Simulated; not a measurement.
The numbers below are computed, except where a source is named.
Species: Co+. Configuration: [Ar] 3d8.

Level of theory: Dirac Kohn-Sham, PBEsol, spin-unpolarised, spherical densities, point nucleus; open shells fill j = l - 1/2 first (a radial shooting solver on a logarithmic mesh with Libxc functionals).

Energy parts (hartree):
part                       energy
total                 -1391.70406
kinetic                1412.43212
electron-nucleus      -3335.25004
Hartree                 589.27432
exchange-correlation    -58.16047

Orbitals (lengths in bohr, moments of r in powers of bohr; r(90%) holds 90 % of the orbital's charge):
\begin{tabular}{lrrrr}
orbital & occ. & eigenvalue (hartree) & r(90%) & <1/r> \\ \hline
1s1/2 & 2 & -278.8184 & 0.100 & 27.02 \\
2s1/2 & 2 & -33.08012 & 0.396 & 5.834 \\
2p1/2 & 2 & -28.72144 & 0.366 & 5.785 \\
2p3/2 & 4 & -28.17724 & 0.370 & 5.674 \\
3s1/2 & 2 & -3.86819 & 1.17 & 1.827 \\
3p1/2 & 2 & -2.57378 & 1.27 & 1.693 \\
3p3/2 & 4 & -2.50679 & 1.28 & 1.667 \\
3d3/2 & 4 & -0.45246 & 2.04 & 1.236 \\
3d5/2 & 4 & -0.44596 & 2.05 & 1.228 \\
\end{tabular}

The highest occupied level is 3d5/2 at -12.135 eV. Summed over all electrons, <r^2> = 20.96 bohr^2, which gives a Langevin (diamagnetic) susceptibility term of -16.6 x 10^-6 cm^3/mol. The density falls to 0.001 e/bohr^3 at r = 3.43 bohr. For comparison, the ionisation energy in NIST's Atomic Spectra Database is 17.084 eV (measured). In exact Kohn-Sham theory the highest level is minus the ionisation energy, but local and semilocal functionals leave it too shallow, through self-interaction and a potential that decays too fast; potentials with the right tail come closer.

Beside tabulated values, note that spin-unpolarised runs miss the spin-polarisation part of the exchange energy of open shells.

Timing: the calculation behind this took 0.14 s on one thread (processor not recorded).
